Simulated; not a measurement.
The numbers below are computed, except where a source is named.
Species: the hassium ion Hs4+. Configuration: [Rn] 5f14 6d4.

Level of theory: scalar-relativistic Kohn-Sham, LDA (Slater exchange, Perdew-Wang correlation), spin-unpolarised, spherical densities, point nucleus (a radial shooting solver on a logarithmic mesh with Libxc functionals).

Energy parts (hartree):
| part | energy |
|---|---|
| total | -42600.8701 |
| kinetic | 55414.6394 |
| electron-nucleus | -112572.1089 |
| Hartree | 15172.7786 |
| exchange-correlation | -616.1792 |

Orbitals (lengths in bohr, moments of r in powers of bohr; r(90%) holds 90 % of the orbital's charge):
\begin{tabular}{lrrrrr}
orbital & occ. & eigenvalue (hartree) & r(90%) & <r^2> & <r> \\ \hline
1s & 2 & -6433.925 & 0.0198 & 0.0001582 & 0.01045 \\
2s & 2 & -1287.992 & 0.0693 & 0.002315 & 0.04389 \\
2p & 6 & -987.1217 & 0.0717 & 0.002342 & 0.04360 \\
3s & 2 & -342.4424 & 0.169 & 0.01502 & 0.1143 \\
3p & 6 & -261.8767 & 0.185 & 0.01765 & 0.1232 \\
3d & 10 & -210.2566 & 0.175 & 0.01499 & 0.1133 \\
4s & 2 & -96.68824 & 0.349 & 0.06737 & 0.2443 \\
4p & 6 & -70.63839 & 0.392 & 0.08410 & 0.2722 \\
4d & 10 & -50.98857 & 0.413 & 0.09066 & 0.2810 \\
4f & 14 & -32.16824 & 0.408 & 0.08293 & 0.2680 \\
5s & 2 & -25.20267 & 0.683 & 0.2637 & 0.4856 \\
5p & 6 & -16.62528 & 0.793 & 0.3520 & 0.5600 \\
5d & 10 & -9.60341 & 0.920 & 0.4597 & 0.6368 \\
5f & 14 & -3.16764 & 1.22 & 0.7484 & 0.7987 \\
6s & 2 & -5.47654 & 1.44 & 1.154 & 1.018 \\
6p & 6 & -3.29984 & 1.82 & 1.814 & 1.274 \\
6d & 4 & -1.63994 & 2.57 & 3.487 & 1.757 \\
6f & 0 & -0.66053 & 4.82 & 12.11 & 3.275 \\
7s & 0 & -1.58668 & 3.20 & 5.768 & 2.282 \\
7p & 0 & -1.10557 & 4.06 & 9.257 & 2.890 \\
7d & 0 & -0.68673 & 5.62 & 17.60 & 3.969 \\
\end{tabular}

The highest occupied level is 6d at -44.625 eV. The density falls to 0.001 e/bohr^3 at r = 3.41 bohr.

Cost: the calculation behind this took 0.24 s of wall time on one thread (processor not recorded).
